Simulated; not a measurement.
Input (RI-MP2/def2-TZVPPD): A basis named .json is the Basis Set Exchange file of that set.

Input:
```yaml
crystal:
  periodic: [false, false, false]
  atoms:
    - {symbol: Sb, position_ang: [0.00257964, -0.00328867, 0.34540711]}
    - {symbol: F, position_ang: [-1.31061602, -0.95160558, -0.65180333]}
    - {symbol: F, position_ang: [-0.18142934, 1.61584890, -0.63579149]}
    - {symbol: F, position_ang: [1.47742737, -0.64560754, -0.66971215]}
basis:
  gaussian:
    orbitals: def2-TZVPPD.json
    fitting: {mean_field: def2-universal-jkfit, correlation: def2-TZVPPD-RIFIT.json}
total_charge: -1
magnetization: {spin_polarized: true, initial_magnetization: 1}
correlation: {method: mp2, electrons: outside_noble_gas}
```

End of the output:

```
integrals: 0.13 GiB planned
449 factors; integrals over basis functions are off by at most 1.6e0 eV
476 factors; integrals over basis functions are off by at most 5.4e-1 eV
mean field: 0.54 GiB planned
mean field evaluation 1: about -14632.4570 eV, gradient 1.9e1 eV
mean field evaluation 2: about -14633.7924 eV, gradient 8.3e0 eV
mean field evaluation 4: about -14634.0584 eV, gradient 9.0e-1 eV
mean field evaluation 8: about -14634.0796 eV, gradient 1.5e-6 eV
mean field evaluation 16: about -14634.0786 eV, gradient 2.2e-2 eV
mean field evaluation 32: about -14634.0796 eV, gradient 2.1e-4 eV
mean field -14634.07964420 eV, -537.7925075889 hartree, gradient 1.5e-6 eV, S^2 0.765846; 8 other end points of the search recorded, 0 dependent functions left out
12 core orbitals not correlated
reference -14634.07964420 eV, -537.7925075889 hartree; 14, 13 occupied and 150, 151 virtual orbitals, 476 factors
second order -24.38678377 eV of doubles, -0.00000000 eV of singles
Total energy: -14658.46642797 eV, -538.6887053625 hartree
```
